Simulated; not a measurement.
Consider the ligand exchange at a Ga–C bond: `O/[C]([GaH2])=N/[SiH3]` + `BO` → `B[O][GaH2]` + `O/C=N/[SiH3]`.

Program: an electronic-structure code. Geometries: PBE0-D4/def2-TZVP. ΔE: electronic, gas phase. CCSD(T)/CBS is the MP2 limit (def2-TZVPP, def2-QZVPP) plus CCSD(T) − MP2 in def2-TZVPP, frozen cores. This one scheme is used for every species. Double bonds are as drawn, so ΔE can hold a change between cis and trans. Functionals use def2-TZVPP. B3LYP here is the variant with VWN-RPA as its local correlation; programs differ in this. For Ga outer-core shells are correlated without core-valence functions, which leaves a few kJ/mol of doubt a bond. Scalar relativity is left out up to krypton. One conformer a species, not always the lowest.

```
             level  ΔE (kJ/mol)  difference from CCSD(T)/CBS
            PBE-D4        -49.2                          5.6
         r2SCAN-D4        -59.0                         -4.2
           PBE0-D4        -52.7                          2.1
          B3LYP-D4        -64.8                        -10.0
           ωB97X-V        -63.1                         -8.3
           ωB97M-V        -58.4                         -3.6
            B2PLYP        -71.0                        -16.2
               PBE        -55.2                         -0.4
            r2SCAN        -60.4                         -5.6
              PBE0        -57.9                         -3.1
             B3LYP        -74.7                        -19.9
     HF/def2-TZVPP        -96.7                        -41.9
    MP2/def2-TZVPP        -61.2                         -6.4
SCS-MP2/def2-TZVPP        -69.1                        -14.3
   CCSD/def2-TZVPP        -64.7                         -9.9
CCSD(T)/def2-TZVPP        -59.2                         -4.4
     HF/def2-QZVPP        -98.2                        -43.4
    MP2/def2-QZVPP        -59.3                         -4.5
SCS-MP2/def2-QZVPP        -67.6                        -12.8
      HF/CBS(def2)        -98.4                        -43.6
     MP2/CBS(def2)        -56.9                         -2.1
    CCSD/CBS(def2)        -60.3                         -5.5
       CCSD(T)/CBS        -54.8                            0
```

Largest T1 diagnostic among the species: 0.016.

In def2-TZVPP, CCSD(T) changes the Hartree–Fock value by +37.5 kJ/mol (the triples alone add +5.5 kJ/mol) and MP2 changes it by +35.4 kJ/mol. The D4 term adds +9.8 kJ/mol with B3LYP and +5.2 kJ/mol with PBE0; it sums over pairs of atoms, weighted by their polarisabilities, and B3LYP, whose exchange is more repulsive, gets the larger term.

CCSD(T)/CBS has its own doubt, a few kJ/mol and more with outer-core shells, so smaller differences from it don't rank the levels.

Wall-clock times of runs on species here (5 to 11 atoms): PBE-D4/def2-TZVPP single point (4 runs), 0.75 to 3.4 s each on 2 to 4 threads; B3LYP-D4/def2-TZVPP single point (4 runs), 0.85 to 6 s each on 2 to 4 threads; wB97X-V/def2-TZVPP single point (4 runs), 2.3 to 10 s each on 2 to 4 threads; MP2/def2-QZVPP single point (3 runs), 21 to 28 s each on 2 to 4 threads; PBE0-D4/def2-TZVP relaxation (4 runs), 3.9 to 61 s each on 2 to 4 threads; PBE0-D4/def2-TZVP vibrational analysis (3 runs), 13 s to 2.1 min each on 2 threads. They ran on various Arm Neoverse processors (where recorded). Some hosts were shared with other jobs. The program was a development build.
